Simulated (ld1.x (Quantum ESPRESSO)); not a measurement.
What one change does to a pseudopotential (Po, TM)

| Quantity | Value |
| --- | --- |
| Element | Po |
| Generator | ld1.x (Quantum ESPRESSO) 7.5 |
| Type | norm-conserving Troullier–Martins (Kleinman–Bylander form) |
| Functional | PBE |
| Relativity | fully relativistic |
| Frozen core | [Xe] 4f14 |
| Valence charge | 16 |
| Reference configuration | 5d10 6s2 6p3.5 (charge +0.5) |
| Partial waves | 6s (bound): rc 1.85 bohr; 6p (bound): rc 2.30 bohr; 5d (bound): rc 1.85 bohr |
| Local potential | all-electron potential smoothed inside 1.45 bohr (lloc = -2) |
| Core correction | Bessel-smoothed model core inside 1.30 bohr |

Open shells are filled in proportion to 2j + 1 (rel_dist='average').

Change: wave 5d (bound): rc 1.85 bohr becomes 5d (bound): rc 2.34 bohr.

Cutoffs: the cutoffs (Ry, on a coarse ladder) from which the occupation-weighted sum of valence levels, in a spherical-Bessel basis at the reference potential, stays within 10 and 1 mRy of its value at 400 Ry; they do not see the model core or the augmentation charge, which bear on the density cutoff. Errors are all-electron minus pseudo energies relative to the spin-unpolarised reference configuration.

**Question.** What does the change do?

**Answer.** The potential gets softer (60 Ry and 100 Ry → 50 Ry and 80 Ry); both files keep a bound ghost (s); of the 7 tests that both files solve, the error grows in 1 and shrinks in 0 by more than 15 % and 0.3 meV (median size 9.6 → 9.0 meV). A larger radius leaves more room for a smooth pseudo-wave, so fewer plane waves are needed.

| quantity | base | changed |
| --- | --- | --- |
| cutoff, loose | 60 Ry | 50 Ry |
| cutoff, tight | 100 Ry | 80 Ry |
| loose cutoff by channel (10 mRy a level) | s 25 Ry, p 12 Ry, d 50 Ry | s 25 Ry, p 12 Ry, d 40 Ry |
| bound ghosts | s | s |
| error for 5d10 6s2 6p4, meV [ΔE -3.77 eV] | +1.5 | +1.5 |
| error for 5d10 6s2 6p3, meV [ΔE 5.61 eV] | +1.6 | +1.7 |
| error for 5d10 6s2 6p2, meV [ΔE 22.81 eV] | +15 | +15 |
| error for 5d10 6s0 6p6, meV [ΔE 18.87 eV] | -12 | -14 |
| error for 5d10 6s2 6p4.3, meV [ΔE -5.21 eV] | +3.4 | +3.4 |
| error for 5d10 6s1 6p4, meV [ΔE 17.48 eV] | +9.6 | +9.0 |
| error for 5d10 6s2 6p1, meV [ΔE 48.56 eV] | +26 | +25 |

 A true bound ghost makes a file unfit for plane-wave use even where its test errors are small: the radial tests pick states by their node count and pass the ghost by.

Time and hardware: of two timed runs behind this, the shorter took 2.2 s of wall time and the longer 2.3 s, on one thread (processor not recorded).
